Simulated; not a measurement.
C₂H₁₂N₂Si₂, SMILES N[SiH2]NC[SiH2]C.

Geometry: PBE0-D3(BJ)/def2-SVP. This is a generated structure with no PubChem entry under its InChIKey; it may be hypothetical. One conformer was computed; it need not be the lowest.

Two levels are set side by side: PBE/def2-SVPD and CAM-B3LYP/def2-SVPD. Energy differences of separate SCF runs at the same geometry; the states with an electron removed or added have multiplicity 2 and 2. Differences are taken from unrounded values.

```tsv
quantity	CAM-B3LYP
vertical ionisation energy (eV)	8.46
vertical singlet–triplet gap (eV)	5.70
```

Problem. What does PBE give, and how far is it from CAM-B3LYP? (An estimate is asked for; the answer gives what the named calculation found.)

Solution. 
```tsv
quantity	PBE	PBE minus CAM-B3LYP
vertical ionisation energy (eV)	8.05	-0.41
vertical singlet–triplet gap (eV)	5.12	-0.58
```
